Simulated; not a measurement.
Computed with an electronic-structure code on PBE0-D4/def2-TZVP structures; ΔE is electronic, products minus reactants. CCSD(T)/CBS adds triple-zeta CCSD(T) − MP2 to the extrapolated MP2 energy (def2 sets, frozen cores). DFT in def2-TZVPP. B3LYP here is the variant with VWN-RPA as its local correlation; programs differ in this. Elements past krypton have def2 core potentials. For Sn outer-core shells are correlated without core-valence functions, which leaves a few kJ/mol of doubt a bond. Each species was taken in one conformer, which may not be the lowest.

Consider the substitution at a C–C bond: `CC(O)(O)O` + `[SH][Sn][Cl]` → `C[S][Sn][Cl]` + `OC(O)O`.

`CC(O)(O)O`:

Cartesian coordinates in Å:
```
C 0.582 -0.914 -0.423
C -0.107 0.333 0.095
O -1.294 -0.083 0.711
O -0.366 1.259 -0.911
O 0.687 1.055 0.982
H 0.796 -1.601 0.398
H 1.513 -0.628 -0.910
H -0.058 -1.435 -1.136
H -1.721 0.719 1.036
H -0.929 0.825 -1.557
H 0.897 0.470 1.715
```

`[SH][Sn][Cl]`:

Z-matrix (Å, degrees):
```
S
Sn 1 2.427
H 1 1.344 2 93.1
Cl 2 2.379 1 96.5 3 -0.0
```

`C[S][Sn][Cl]`:

Z-matrix (Å, degrees):
```
C
S 1 1.812
H 1 1.089 2 111.2
H 1 1.090 2 108.4 3 120.7
H 1 1.090 2 108.3 3 -120.7
Sn 2 2.411 1 109.9 3 -0.6
Cl 6 2.385 2 99.4 1 0.0
```

`OC(O)O`:

```xyz
8

O     0.168    0.806    1.126
C     0.226   -0.165    0.154
O     0.952    0.306   -0.925
O    -1.035   -0.517   -0.346
H    -0.100    1.624    0.690
H     0.709   -1.030    0.629
H     0.635   -0.152   -1.709
H    -1.555   -0.871    0.381
```

| level | ΔE (kcal/mol) | difference from CCSD(T)/CBS |
| --- | --- | --- |
| PBE-D4 | 5.1 | -2.1 |
| r2SCAN-D4 | 7.2 | 0.0 |
| PBE0-D4 | 6.1 | -1.1 |
| B3LYP-D4 | 5.5 | -1.7 |
| ωB97X-V | 7.8 | 0.6 |
| ωB97M-V | 7.9 | 0.7 |
| B2PLYP | 6.4 | -0.8 |
| PBE | 5.3 | -1.9 |
| r2SCAN | 7.2 | 0.0 |
| PBE0 | 6.4 | -0.8 |
| B3LYP | 5.9 | -1.3 |
| HF/def2-TZVPP | 8.1 | 0.9 |
| MP2/def2-TZVPP | 7.1 | -0.1 |
| SCS-MP2/def2-TZVPP | 7.2 | 0.0 |
| CCSD/def2-TZVPP | 8.1 | 0.9 |
| CCSD(T)/def2-TZVPP | 7.6 | 0.4 |
| HF/def2-QZVPP | 8.1 | 0.9 |
| MP2/def2-QZVPP | 6.8 | -0.4 |
| SCS-MP2/def2-QZVPP | 6.9 | -0.3 |
| HF/CBS(def2) | 8.1 | 0.9 |
| MP2/CBS(def2) | 6.6 | -0.6 |
| CCSD/CBS(def2) | 7.6 | 0.4 |
| CCSD(T)/CBS | 7.2 | 0 |

Largest T1 diagnostic among the species: 0.015.

From PBE to PBE0 (25 % exact exchange), in def2-TZVPP and without D4, ΔE moves by +1.1 kcal/mol.

CCSD(T)/CBS has its own doubt, a few kJ/mol and more with outer-core shells, so smaller differences from it don't rank the levels.

Wall-clock times of runs on species here (4 to 11 atoms): PBE-D4/def2-TZVPP single point (4 runs), 0.9 to 5 s each on 2 to 4 threads; B3LYP-D4/def2-TZVPP single point (4 runs), 1.4 to 9.5 s each on 2 to 4 threads; wB97X-V/def2-TZVPP single point (4 runs), 2.2 to 16 s each on 2 to 4 threads; wB97M-V/def2-TZVPP single point (4 runs), 3 to 21 s each on 2 to 4 threads; PBE0-D4/def2-TZVP relaxation (4 runs), 8 to 57 s each on 2 to 4 threads; PBE0-D4/def2-TZVP vibrational analysis (2 runs), 48 to 61 s each on 2 threads. They ran on AMD EPYC 9R45 or Arm Neoverse V2 (where recorded). Some hosts were shared, and the program was a development build.
